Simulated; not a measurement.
The carbon ion C3+, configuration [He] 2s1. Calculated with a radial shooting solver on a logarithmic mesh with Libxc functionals: non-relativistic Kohn-Sham, SCAN, spin-unpolarised, spherical densities, point nucleus; meta-GGA in the generalised Kohn-Sham scheme; without spin polarisation the odd electron is poorly described.

Local quantities along the radius. ELF = 1/(1 + alpha^2) is the electron localisation function; alpha = (tau - tau_W)/tau_unif compares the Pauli kinetic energy density with that of the uniform gas; s = |grad rho|/(2 (3 pi^2)^(1/3) rho^(4/3)) is the reduced gradient.

r (bohr)	ELF	alpha	s
0.009362	1.000	1.103e-06	0.3998
0.01162	1.000	1.754e-06	0.4033
0.01454	1.000	2.859e-06	0.4079
0.01804	1.000	4.625e-06	0.4135
0.02257	1.000	7.712e-06	0.4208
0.02801	1.000	0.00001282	0.4297
0.03505	1.000	0.00002214	0.4414
0.04349	1.000	0.00003838	0.4558
0.05441	1.000	0.00006999	0.4750
0.06753	1.000	0.0001295	0.4990
0.08449	1.000	0.0002569	0.5317
0.1057	1.000	0.0005408	0.5755
0.1312	1.000	0.001188	0.6326
0.1641	1.000	0.002942	0.7148
0.2037	1.000	0.007858	0.8276
0.2548	0.999	0.02502	0.9989
0.3163	0.992	0.08980	1.246
0.3957	0.863	0.3987	1.616
0.4911	0.210	1.937	1.988
0.6144	0.025	6.193	1.696
0.7625	0.051	4.335	0.7658
0.954	0.562	0.8833	0.6210
1.184	0.982	0.1347	0.9644
1.481	1.000	0.01884	1.547
1.838	1.000	0.002587	2.511
2.3	1.000	0.0002898	4.543
2.854	1.000	0.00003017	9.193
3.571	1.000	2.531e-06	22.93
4.432	1.000	2.264e-07	69.33

On this mesh the ELF has minima near r = 0.68 bohr, which separate the shells.

Timing: the run behind this needed 0.08 s of wall time on one thread of Arm Neoverse V2. The host was shared, so the time is rough.
